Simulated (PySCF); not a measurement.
Someone meant to run CCSD/STO-3G (PySCF) on C6H8, triplet, at a GFN2-xTB geometry (a higher spin typed on purpose: for a closed-shell molecule this is an excited state).

Here is a job for PySCF.
```python
from pyscf import gto, scf, cc

mol = gto.Mole()
mol.atom = '''
    C     0.292050   -1.333735    0.376111
    C     1.385967   -0.464870    0.081585
    C     1.169476    0.837890   -0.271901
    C    -0.156972    1.353452   -0.386171
    C    -1.293358    0.418632   -0.411646
    C    -1.046980   -0.760253    0.585942
    H     0.426433   -2.401515    0.338266
    H     2.388965   -0.863115    0.117107
    H     2.001637    1.504016   -0.444096
    H    -0.327706    2.415926   -0.345619
    H    -1.397169   -0.041959   -1.402490
    H    -2.233030    0.923845   -0.178853
    H    -1.827635   -1.516585    0.481270
    H    -1.132584   -0.327311    1.590893
'''
mol.basis = 'sto-3g'
mol.charge = 0
mol.verbose = 4
mol.build()

mf = scf.UHF(mol)
mf.kernel()

mycc = cc.CCSD(mf)
mycc.kernel()
print('E(CCSD) = %.10f' % mycc.e_tot)
```

The log (banner, timings and long lists left out):

```
PySCF version 2.14.0

[INPUT] verbose = 4
[INPUT] num. atoms = 14
[INPUT] num. electrons = 44
[INPUT] charge = 0
[INPUT] spin (= nelec alpha-beta = 2S) = 0
[INPUT] symmetry False subgroup None
[INPUT] Mole.unit = angstrom
[INPUT] Symbol           X                Y                Z      unit          X                Y                Z       unit  Magmom
[...]
nuclear repulsion = 219.075957563377
number of shells = 26
number of NR pGTOs = 114
number of NR cGTOs = 38
basis = sto-3g
ecp = {}

******** <class 'pyscf.scf.uhf.UHF'> ********
method = UHF
initial guess = minao
damping factor = 0
level_shift factor = 0
DIIS = <class 'pyscf.scf.diis.CDIIS'>
diis_start_cycle = 1
diis_space = 8
diis_damp = 0
SCF conv_tol = 1e-09
SCF conv_tol_grad = None
SCF max_cycles = 50
direct_scf = True
direct_scf_tol = 1e-13
number electrons alpha = 22  beta = 22
Set gradient conv threshold to 3.16228e-05
init E= -228.887481917113
cycle= 1 E= -228.915095806094  delta_E= -0.0276  |g|= 0.292  |ddm|= 3.43
cycle= 2 E= -228.979071112388  delta_E= -0.064  |g|= 0.0561  |ddm|= 0.525
cycle= 3 E= -228.981964262396  delta_E= -0.00289  |g|= 0.0144  |ddm|= 0.102
cycle= 4 E= -228.982207243099  delta_E= -0.000243  |g|= 0.00279  |ddm|= 0.0339
cycle= 5 E= -228.982219020918  delta_E= -1.18e-05  |g|= 0.00123  |ddm|= 0.00623
cycle= 6 E= -228.982221991386  delta_E= -2.97e-06  |g|= 0.000545  |ddm|= 0.00324
cycle= 7 E= -228.982222447853  delta_E= -4.56e-07  |g|= 9.63e-05  |ddm|= 0.00163
cycle= 8 E= -228.982222465966  delta_E= -1.81e-08  |g|= 4.25e-05  |ddm|= 0.00027
cycle= 9 E= -228.982222470954  delta_E= -4.99e-09  |g|= 1.67e-05  |ddm|= 0.000174
cycle= 10 E= -228.982222472052  delta_E= -1.1e-09  |g|= 1.5e-05  |ddm|= 5.91e-05
cycle= 11 E= -228.982222472891  delta_E= -8.39e-10  |g|= 1.52e-05  |ddm|= 4.4e-05
Extra cycle  E= -228.982222473615  delta_E= -7.24e-10  |g|= 1.55e-05  |ddm|= 3.73e-05
converged SCF energy = -228.982222473615  <S^2> = 1.8345182e-06  2S+1 = 1.0000037

******** <class 'pyscf.cc.uccsd.UCCSD'> ********
CC2 = 0
CCSD nocc = (np.int64(22), np.int64(22)), nmo = (38, 38)
max_cycle = 50
direct = 0
conv_tol = 1e-07
conv_tol_normt = 1e-06
diis_space = 6
diis_start_cycle = 0
diis_start_energy_diff = 1e+09
Init t2, MP2 energy = -0.357180190292082
Init E_corr(UCCSD) = -0.357180190712085
cycle = 1  E_corr(UCCSD) = -0.410799414122389  dE = -0.0536192234  norm(t1,t2) = 0.107865
cycle = 2  E_corr(UCCSD) = -0.430880479451034  dE = -0.0200810653  norm(t1,t2) = 0.056007
cycle = 3  E_corr(UCCSD) = -0.449264194874651  dE = -0.0183837154  norm(t1,t2) = 0.0342336
cycle = 4  E_corr(UCCSD) = -0.450663645282191  dE = -0.00139945041  norm(t1,t2) = 0.0113372
cycle = 5  E_corr(UCCSD) = -0.450057083556615  dE = 0.000606561726  norm(t1,t2) = 0.00561116
cycle = 6  E_corr(UCCSD) = -0.45019267962906  dE = -0.000135596072  norm(t1,t2) = 0.00263262
cycle = 7  E_corr(UCCSD) = -0.450246440304251  dE = -5.37606752e-05  norm(t1,t2) = 0.00098836
cycle = 8  E_corr(UCCSD) = -0.450245439684592  dE = 1.00061966e-06  norm(t1,t2) = 0.000254449
cycle = 9  E_corr(UCCSD) = -0.450253723791397  dE = -8.2841068e-06  norm(t1,t2) = 0.000101497
cycle = 10  E_corr(UCCSD) = -0.450253972582178  dE = -2.48790781e-07  norm(t1,t2) = 2.19571e-05
cycle = 11  E_corr(UCCSD) = -0.450252865677564  dE = 1.10690461e-06  norm(t1,t2) = 8.76362e-06
cycle = 12  E_corr(UCCSD) = -0.450252023750218  dE = 8.41927346e-07  norm(t1,t2) = 4.04974e-06
cycle = 13  E_corr(UCCSD) = -0.450251736648845  dE = 2.87101373e-07  norm(t1,t2) = 1.23705e-06
cycle = 14  E_corr(UCCSD) = -0.450251686903961  dE = 4.97448842e-08  norm(t1,t2) = 4.40252e-07
UCCSD converged
E(UCCSD) = -229.4324741605189  E_corr = -0.4502516869039611
E(CCSD) = -229.4324741605
```

Q: Find the mistake and give the fix.

A: spin was left out for an open shell. The run ends without an error, but with the wrong result: -229.43247 Eh against -229.36702 Eh for the correct input (-41.07 kcal/mol). Signs: electrons (alpha, beta) 22, 22 in place of 23, 21; <S^2> 0.00 in place of 2.02. Mend: spin=2.
```diff
 mol.charge = 0
+mol.spin = 2
 mol.build()
```
